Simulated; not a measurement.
ClH4NOSSi (`N[Si](O)(S)Cl`). Total charge 0; spin multiplicity 1.

```
atom    x (Å)    y (Å)    z (Å)
  N1  -0.7936  -0.3596  -1.1400
 Si2   0.2871   0.0242   0.0963
  O3   1.1633  -1.2540   0.6105
  S4  -0.7581   0.7527   1.7921
 Cl5   1.5805   1.4307  -0.6675
  H6  -1.6496  -0.8480  -0.9371
  H7  -0.4838  -0.4866  -2.0892
  H8   1.9072  -1.0801   1.1906
  H9  -1.2531   1.8207   1.1442
```

(1) List the harmonic frequencies (cm⁻¹, unscaled) at PBE0-D4/def2-TZVP. (An estimate is asked.)

(2) Is this a minimum?

(3) Give the ideal-gas thermochemistry at 298.15 K and 1 bar (rigid rotor, harmonic oscillator; point group C1, symmetry number 1).

(4) And at 400, 500, 600, 800 and 1000 K?

Answers

(1) The program gave: 119, 140, 205, 245, 269, 284, 293, 339, 354, 482, 562, 746, 829, 845, 866, 983, 1569, 2714, 3613, 3715, 3912.

(2) Yes, all 21 modes are real.

(3) Zero-point energy 138.1 kJ/mol; H(298) − E = 161.7 kJ/mol; entropy 365.5 J/(mol·K), of which translation 169.5, rotation 117.2, vibration 78.8; G(298) − E = 52.7 kJ/mol.

(4) 
| T (K) | H − E (kJ/mol) | S (J/mol/K) | G − E (kJ/mol) |
| --- | --- | --- | --- |
| 400 | 174.9 | 403.4 | 13.5 |
| 500 | 189.0 | 435.0 | -28.5 |
| 600 | 204.1 | 462.4 | -73.4 |
| 800 | 235.9 | 508.0 | -170.6 |
| 1000 | 269.4 | 545.4 | -276.0 |

Wall times of runs on this molecule (9 atoms): PBE0-D4/def2-TZVP relaxation, 17 s; PBE0-D4/def2-TZVP vibrational analysis, 48 s. They ran on 4 threads of AMD EPYC 9R45. The hosts were shared, and the program was a development build.
